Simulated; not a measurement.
Orthosilicic acid. Charge 0, multiplicity 1.

Z-matrix (Å, degrees):
```
Si
O 1 1.631
O 1 1.631 2 106.4
O 1 1.631 2 106.4 3 -124.1
O 1 1.631 2 115.8 3 118.0
H 2 0.958 1 116.6 3 -36.8
H 3 0.958 1 116.6 2 160.8
H 4 0.958 1 116.6 2 36.8
H 5 0.958 1 116.6 2 81.2
```

(1) What are the harmonic wavenumbers in cm⁻¹ at PBE0-D4/def2-TZVP (finite differences of forces, unscaled)? (An estimate is asked.)

(2) Is this a minimum?

(3) Give the ideal-gas thermochemistry at 298.15 K and 1 bar (rigid rotor, harmonic oscillator; point group S4, symmetry number 2).

Results:

(1) Computed: 193, 198, 278, 278, 294, 354, 368, 368, 403, 780, 836, 840, 843, 843, 953, 1013, 1013, 3928, 3928, 3929, 3932.

(2) Yes, all 21 modes are real.

(3) Zero-point energy 153.0 kJ/mol; H(298) − E = 174.1 kJ/mol; entropy 329.1 J/(mol·K), of which translation 165.8, rotation 103.1, vibration 60.2; G(298) − E = 76.0 kJ/mol.

Wall times of runs on this molecule (9 atoms): PBE0-D4/def2-TZVP relaxation, 44 s; PBE0-D4/def2-TZVP vibrational analysis, 4.1 min. They ran on 2 threads (processor not recorded). The program was a development build.
